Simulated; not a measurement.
Reactions of C$_{2}$H$_{7}$AlFN (`[CH3][Al]([F])[CH2]N`).

Calculated with an electronic-structure code (gas phase, PBE0-D4/def2-TZVP geometries, no zero-point term in ΔE). CBS: MP2 limit from def2 TZ/QZ plus the TZ coupled-cluster correction, frozen cores. This one scheme is used for every species, atoms too. For atomizations the MP2-based limit and the directly extrapolated one differ by several kJ/mol either way, and by 10 to 25 for some Ge, Se and Sn compounds, so smaller differences from it don't rank the levels. DFT in def2-TZVPP. B3LYP here is the variant with VWN-RPA as its local correlation; programs differ in this. Open shells (•) are unrestricted, without spin–orbit coupling. Spin–orbit coupling would lower the free atoms: a little for Al, C, F. For Ge outer-core shells are correlated without core-valence functions, so the limit isn't a true one: a few kJ/mol of doubt a bond, and 10 to 20 or more in all where bonds break to atoms. Scalar relativity is left out up to krypton. Each species was taken in one conformer, which may not be the lowest.

| reaction | ωB97M-V (eV) | B3LYP-D4 (eV) | HF/CBS(def2) (eV) | CCSD/CBS(def2) (eV) | CCSD(T)/CBS(def2) (eV) |
| --- | --- | --- | --- | --- | --- |
| `[CH3][Al]([F])[CH2]N` → Al• + 2 C• + F• + 7 H• + N• | 45.89 | 45.77 | 33.43 | 45.20 | 45.80 |
| `[CH3][Al]([F])[CH2]N` + H₂ → `[CH3][Al]([CH3])[F]` + NH₃ | -1.37 | -1.34 | -1.54 | -1.44 | -1.40 |
| `[CH3][Al]([F])[CH2]N` + H₂O → `[CH3][Al]([F])[CH2]O` + NH₃ | 0.12 | 0.11 | 0.09 | 0.16 | 0.16 |
| `[CH3][Al]([F])[CH2]N` + `N[SiH3]` → `[CH3][Al]([F])[NH][SiH3]` + CH₃NH₂ | -1.35 | -1.37 | -1.51 | -1.42 | -1.41 |
| `[CH3][Al]([F])[CH2]N` + `CC=O` → `C[C](=O)[Al]([CH3])[F]` + CH₃NH₂ | 0.03 | 0.00 | 0.01 | 0.00 | 0.00 |
| `[CH3][Al]([F])[CH2]N` + CH₃SH → `C[S][Al]([CH3])[F]` + CH₃NH₂ | -1.34 | -1.35 | -1.45 | -1.40 | -1.40 |
| `[CH3][Al]([F])[CH2]N` + H₂O → `[CH3][Al]([OH])[F]` + CH₃NH₂ | -1.73 | -1.75 | -1.96 | -1.77 | -1.74 |
| `[CH3][Al]([F])[CH2]N` + `[OH][GeH3]` → `[CH3][Al]([F])[O][GeH3]` + CH₃NH₂ | -1.87 | -1.91 | -2.17 | -1.96 | -1.93 |
| `[CH3][Al]([F])[CH2]N` + H₂S → `[CH3][Al]([F])[SH]` + CH₃NH₂ | -1.44 | -1.44 | -1.61 | -1.50 | -1.49 |

Largest T1 diagnostic: 0.018, for Al•.

Wall-clock times of runs on species here (2 to 12 atoms): PBE0-D4/def2-TZVPP single point (18 runs), 0.05 to 4.3 s each; B3LYP-D4/def2-TZVPP single point (18 runs), 0.1 to 7 s each; B97M-V/def2-TZVPP single point (14 runs), 0.15 to 12 s each; PBE0-D4/def2-TZVP relaxation (18 runs), 0.15 s to 2.4 min each; PBE0-D4/def2-TZVP vibrational analysis (14 runs), 0.15 s to 2.5 min each; CCSD(T)/def2-TZVPP single point (18 runs), 0.1 s to 6 min each. They ran on 2 to 4 threads of various AMD EPYC, Arm Neoverse and Intel Xeon processors (where recorded). Some hosts were shared with other jobs. The program was a development build.
